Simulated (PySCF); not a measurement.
A TDDFT job was run through a driver script with this input:

```
{"job": {"kind": "uv", "xc": "PBE0", "basis": "def2-SVPD", "nstates": 8, "ntriplets": 3}, "charge": 0, "multiplicity": 1}
C     -2.650539    -0.002861     0.114624
S     -1.453240    -1.360516     0.156870
C      0.050480    -0.464293     0.027322
C      1.246629    -1.189874     0.028248
C      2.466109    -0.571109    -0.069143
P      2.690968     1.156902    -0.199657
C      1.010292     1.616628    -0.162389
N     -0.047315     0.848686    -0.064162
H     -2.540644     0.534184    -0.821618
H     -3.634424    -0.453673     0.190536
H     -2.461155     0.659266     0.952955
H      1.182055    -2.266037     0.109014
H      3.359630    -1.184207    -0.065783
H      0.780475     2.676433    -0.228940
```

The calculation used TDDFT PBE0/def2-SVPD, vertical, gas phase, core orbitals frozen in the response (PySCF 2.14.0, density-fitted response routines). Job line and output are in the format of a driver script around the code.

(1) Give the output without the SCF cycles.

Results:

(1) 
```
converged SCF energy = -987.4662733876

Static polarisability (au): isotropic 116.462, principal 69.205 109.772 170.408

Singlet excitations
state   eV       nm        f      main configurations
  1   4.0519    306.0   0.00434   H-1->L 0.97
  2   4.0765    304.1   0.03547   H->L+1 0.91
  3   4.2563    291.3   0.34355   H->L 0.91
  4   4.2594    291.1   0.00063   H-1->L+1 0.97
  5   5.4383    228.0   0.00011   H->L+2 0.92
  6   5.5235    224.5   0.00743   H-3->L 0.95
  7   5.6419    219.8   0.00245   H-3->L+1 0.97
  8   5.7143    217.0   0.01416   H-2->L+1 0.60, H-4->L 0.33

Triplet excitations (Tamm-Dancoff, eV): 2.8039 3.3480 3.6753
```

Isolated species at its GFN2-xTB geometry (one conformer only).

H and L stand for HOMO and LUMO.

Shape of the structure used: `[CH3:1][S:2][c:3]1[cH:4][cH:5][p:6][cH:7][n:8]1`: C1–S2–C3–C4 180°.

Cost: the TDDFT PBE0/def2-SVPD run behind this (14 atoms in its input) took 92 s (wall time) on one thread (processor not recorded).
